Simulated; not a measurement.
Reactions of `C=C[SiH2]NC`.

Program: an electronic-structure code. Geometries: PBE0-D4/def2-TZVP. ΔE: electronic, gas phase. CCSD(T)/CBS adds triple-zeta CCSD(T) − MP2 to the extrapolated MP2 energy (def2 sets, frozen cores). This one scheme is used for every species. Functionals use def2-TZVPP. For Se outer-core shells are correlated without core-valence functions, which leaves a few kJ/mol of doubt a bond. Scalar relativity is left out up to krypton. Each species was taken in one conformer, which may not be the lowest.

```csv
reaction,ωB97X-V (kcal/mol),MP2/CBS(def2) (kcal/mol),PBE-D4 (kcal/mol),PBE0-D4 (kcal/mol),CCSD(T)/CBS(def2) (kcal/mol)
`C=C[SiH2]NC` + H₂O → `C=C[SiH2]O` + CH₃NH₂,-10.3,-9.0,-9.0,-9.1,-9.4
`C=C[SiH2]NC` → `C=CNC` + `[SiH2]`,76.0,80.8,71.5,74.8,75.8
`C=C[SiH2]NC` + `N=O` → `CN=O` + `C=C[SiH2]N`,-14.0,-14.4,-15.0,-14.4,-13.8
`C=C[SiH2]NC` + `F[SiH](F)S` → `C=C[SiH2]S[SiH](F)F` + CH₃NH₂,-5.4,-6.7,-7.4,-7.2,-5.8
`C=C[SiH2]NC` → `C=CCN[SiH3]`,6.1,6.6,6.3,6.3,6.5
`C=C[SiH2]NC` → `CC(=N)C[SiH3]`,3.3,5.2,1.9,2.9,5.1
`C=C[SiH2]NC` + H₂Se → `CN[SiH2][SeH]` + `C=C`,-16.5,-18.7,-17.4,-17.5,-17.6
`C=C[SiH2]NC` → `CCC(=N)[SiH3]`,12.1,14.4,10.6,12.2,13.6
`C=C[SiH2]NC` + HCl → `CN[SiH2]Cl` + `C=C`,-27.0,-27.9,-26.0,-26.5,-27.0
`C=C[SiH2]NC` → `C=C[SiH3]` + `C=N`,42.5,44.5,40.9,44.2,40.9
```

Largest T1 diagnostic: 0.015, for `N=O`.

Wall times of runs on species here (2 to 14 atoms): PBE-D4/def2-TZVPP single point (21 runs), 0.25 to 6 s each on 2 to 4 threads, plus one NVIDIA H100 GPU for one of the runs; PBE0-D4/def2-TZVP vibrational analysis (19 runs), 0.8 s to 5.3 min each on 2 to 4 threads. They ran on various AMD EPYC, Arm Neoverse and Intel Xeon processors (where recorded). Some hosts and some GPUs were shared, so the times are rough. The program was a development build.
